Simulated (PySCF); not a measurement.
A species of formula C5H11NO2Si2 has this rotational fingerprint, computed with PBE0/pcSseg-1 in PySCF (dipole) on a GFN2-xTB geometry, gas phase:

* Rotational constants: A = 1421, B = 505.3, C = 440.5 MHz
* Dipole components: |μa| = 0.00 D, |μb| = 1.10 D, |μc| = 0.71 D
* Inertial defect: -208.45 u·Å²
* κ: -0.87

Problem. Which candidate fits, each taken in the one conformer that was computed?
A. `[CH3:1][NH:2][Si@H:3]([O:4][SiH3:5])[c:6]1[cH:7][cH:8][cH:9][o:10]1` with C1–N2–Si3–O4 -48°, N2–Si3–O4–Si5 -68°, N2–Si3–C6–C7 53°
B. `[CH2:1]=[CH:2][Si@@H:3]([C:4](=[CH2:5])[O:6][SiH3:7])[C:8]([NH2:9])=[O:10]` with C1–C2–Si3–C4 13°, C2–Si3–C4–C5 -107°, Si3–C4–O6–Si7 -166°, C2–Si3–C8–N9 -85°, Si3–C8–N9–H 179° and -4°
C. `[O:1]=[C:2]([OH:3])[C:4]#[C:5][CH2:6][CH2:7][N:8]([SiH3:9])[SiH3:10]` with O1–C2–O3–H 0°, C5–C6–C7–N8 180°, C6–C7–N8–Si9 82°
D. `[CH:1]#[C:2][SiH2:3][N:4]([CH3:5])[SiH:6]1[O:7][CH2:8][CH2:9][O:10]1` with C2–Si3–N4–C5 -37°, Si3–N4–Si6–O7 58°, N4–Si6–O7–C8 -120°, Si6–O7–C8–C9 -10°, O7–C8–C9–O10 21°, C8–C9–O10–Si6 -23°
E. `[CH3:1][SiH2:2][N:3]([SiH3:4])[CH2:5][C:6]#[C:7][C:8](=[O:9])[OH:10]` with C1–Si2–N3–Si4 69°, Si2–N3–C5–C6 74°, C7–C8–O10–H 180°

Solution. E. It is C[SiH2]N([SiH3])CC#CC(=O)O, an asymmetric top, point group C1. The candidates at the same level (rigid rotor, commonest isotopes):

```
                        SMILES  A (MHz)  B (MHz)  C (MHz)  μa (D)  μb (D)  μc (D)  Δ (u·Å²)  point group                        rotor
      C#C[SiH2]N(C)[SiH]1OCCO1     2237    551.4    510.6    0.11    0.05    0.12   -152.55           C1  near-prolate asymmetric top
      CN[Si@H](O[SiH3])c1ccco1     1415    626.1    508.6    0.35    0.74    1.43   -170.68           C1               asymmetric top
    O=C(O)C#CCCN([SiH3])[SiH3]     2222    296.9    282.3    1.96    0.00    1.34   -139.45           Cs  near-prolate asymmetric top
    C[SiH2]N([SiH3])CC#CC(=O)O     1421    505.3    440.5    0.00    1.10    0.71   -208.45           C1               asymmetric top
C=C[Si@@H](C(=C)O[SiH3])C(N)=O     1216    673.5    565.8    4.57    0.27    0.98   -272.78           C1               asymmetric top
```

`C=C[Si@@H](C(=C)O[SiH3])C(N)=O` has B 33 % too high; `CN[Si@H](O[SiH3])c1ccco1` has B 24 % too high; `O=C(O)C#CCCN([SiH3])[SiH3]` has A 56 % too high; `C#C[SiH2]N(C)[SiH]1OCCO1` has A 57 % too high. No structure here is proved a minimum.

Cost: 5 timed runs behind this (PBE0/pcSseg-1 NMR shielding; inputs of 21 atoms) took 78 s to 2.2 min of wall time each (median 1.8 min), on one thread of Arm Neoverse N1 or Arm Neoverse V1. The hosts were shared, so the times are rough.
